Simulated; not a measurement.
Ionisation ladder of erbium, from Er XLV to Er LXVI. Each ion is in the ground configuration listed by NIST, and IE = E(next ion) - E(this ion). Method: scalar-relativistic Kohn-Sham, PBE, spin-unpolarised, spherical densities, point nucleus; computed with a radial shooting solver on a logarithmic mesh with Libxc functionals.

| species | configuration | E (hartree) | IE, Delta-SCF (eV) | -e(HOMO) (eV) | HOMO | IE, NIST (eV) | kind | error (eV) |
|---|---|---|---|---|---|---|---|---|
| Er XLV | [Ar] 3d6 | -11577.8645 | 3645.7 | 3587.2 | 3d | 3624 | theory | +21.7 |
| Er XLVI | [Ar] 3d5 | -11443.8869 | 3766.8 | 3707.5 | 3d | 3742 | theory | +24.8 |
| Er XLVII | [Ar] 3d4 | -11305.4605 | 3889.2 | 3829.3 | 3d | 3916 | theory | -26.8 |
| Er XLVIII | [Ar] 3d3 | -11162.5337 | 4013.1 | 3952.5 | 3d | 4038 | theory | -24.9 |
| Er XLIX | [Ar] 3d2 | -11015.0561 | 4138.2 | 4077.0 | 3d | 4170 | theory | -31.8 |
| Er L | [Ar] 3d1 | -10862.9790 | 4264.7 | 4202.8 | 3d | 4294 | theory | -29.3 |
| Er LI | [Ar] | -10706.2551 | 4716.3 | 4662.2 | 3p | 4639 | theory | +77.3 |
| Er LII | [Ne] 3s2 3p5 | -10532.9352 | 4829.5 | 4775.1 | 3p | 4748 | theory | +81.5 |
| Er LIII | [Ne] 3s2 3p4 | -10355.4536 | 4943.3 | 4888.5 | 3p | 4866 | theory | +77.3 |
| Er LIV | [Ne] 3s2 3p3 | -10173.7925 | 5057.3 | 5002.3 | 3p | 4978 | theory | +79.3 |
| Er LV | [Ne] 3s2 3p2 | -9987.9385 | 5171.6 | 5116.4 | 3p | 5329 | theory | -157.4 |
| Er LVI | [Ne] 3s2 3p1 | -9797.8851 | 5285.8 | 5230.6 | 3p | 5455 | theory | -169.2 |
| Er LVII | [Ne] 3s2 | -9603.6350 | 5718.4 | 5665.1 | 3s | 5695 | theory | +23.4 |
| Er LVIII | [Ne] 3s1 | -9393.4860 | 5828.5 | 5774.6 | 3s | 5815 | theory | +13.5 |
| Er LIX | [Ne] | -9179.2916 | 13219.7 | 13069.4 | 2p | 12918 | theory | +301.7 |
| Er LX | [He] 2s2 2p5 | -8693.4758 | 13532.8 | 13381.2 | 2p | 13217 | theory | +315.8 |
| Er LXI | [He] 2s2 2p4 | -8196.1529 | 13847.8 | 13694.9 | 2p | 13548 | theory | +299.8 |
| Er LXII | [He] 2s2 2p3 | -7687.2548 | 14164.2 | 14010.4 | 2p | 13855 | theory | +309.2 |
| Er LXIII | [He] 2s2 2p2 | -7166.7285 | 14481.5 | 14327.0 | 2p | 15146 | theory | -664.5 |
| Er LXIV | [He] 2s2 2p1 | -6634.5428 | 14798.7 | 14644.1 | 2p | 15511 | theory | -712.3 |
| Er LXV | [He] 2s2 | -6090.6989 | 16029.2 | 15896.6 | 2s | 15971 | theory | +58.2 |
| Er LXVI | [He] 2s1 | -5501.6375 | 16293.5 | 16165.1 | 2s | 16274.6 | theory | +18.9 |

Reference values: NIST Atomic Spectra Database (exp. = measured, semi-emp. = semi-empirical, theory = theoretical value adopted there). The ionisation energy per charge of the ion left behind rises most, in proportion, at Er LIX ([Ne]), from 100.49 to 224.06 eV. Spin polarisation and multiplet splitting are left out, so open shells lie too high by an amount that depends on their filling. Spin-orbit splitting is averaged out at the scalar-relativistic level. Nuclear size, the Breit interaction and QED, all absent here, shift the 1s and 2s values of heavy ions.

Beside tabulated values, note that spin-unpolarised runs miss the spin-polarisation part of the exchange energy of open shells.

Time and hardware: 23 timed runs behind this took 0.03 to 0.09 s of wall time each (median 0.07 s), on one thread (processor not recorded).
